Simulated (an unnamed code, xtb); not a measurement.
**CH6GeO2Si: 4 structures ranked**

4 gas-phase structures of CH6GeO2Si, from a drawn sample of its isomers (lower ones may exist). Each was relaxed with GFN2-xTB; where two conformers were screened, the lower at r2SCAN-D4/def2-SVP is listed:

A. `O=[C]([GeH3])O[SiH3]`, a singlet
B. `O=[CH][GeH2][O][SiH3]`, a singlet
C. `O=C[SiH2][O][GeH3]`, a singlet
D. `O=CO[SiH2][GeH3]`, a singlet

Problem. Estimate their order in r2SCAN-D4/def2-SVP energy at these geometries, lowest first.

Solution. Calculated order at r2SCAN-D4/def2-SVP: D (0.0), A (26.3), C (39.2), B (54.7) kJ/mol.

Energies above the lowest of each column, in kJ/mol; the last columns are at B3LYP/def2-SVP geometries:

| structure | GFN2-xTB | HF/STO-3G | r2SCAN-D4/def2-SVP | B3LYP/def2-SVP | CCSD(T)/def2-SVP + ΔMP2/def2-TZVPP |
| --- | --- | --- | --- | --- | --- |
| D | 0.0 | 0.0 | 0.0 | 0.0 | 0.0 |
| A | 3.2 | 16.6 | 26.3 | 28.0 | 26.4 |
| C | 40.2 | 69.3 | 39.2 | 33.8 | 11.3 |
| B | 53.9 | 90.8 | 54.7 | 46.0 | 24.8 |

Every level run on D puts it lowest or level with the lowest. CCSD(T)/def2-SVP + ΔMP2/def2-TZVPP orders those it was run on as D (0.0), C (11.3), B (24.8), A (26.4) kJ/mol. Less than 1 kcal/mol parts B and A, so the order within that pair means little. Flexible structures stand in one conformer each, not always the lowest. The ΔMP2 step shifts differences by up to 15.2 kJ/mol, which makes them less sure. ΔMP2 is the change of the MP2 energy from the smaller to the larger basis.

Over these structures GFN2-xTB departs from r2SCAN-D4/def2-SVP by 8.7 kJ/mol on average once a common shift is removed. The r2SCAN-D4/def2-SVP energy: about 3 s on a shared host (unnamed code).

Hardware used for the timed runs behind this: 2 threads of Intel Xeon at 2.7 GHz. The machines were shared with other jobs. The unnamed code was a development build.
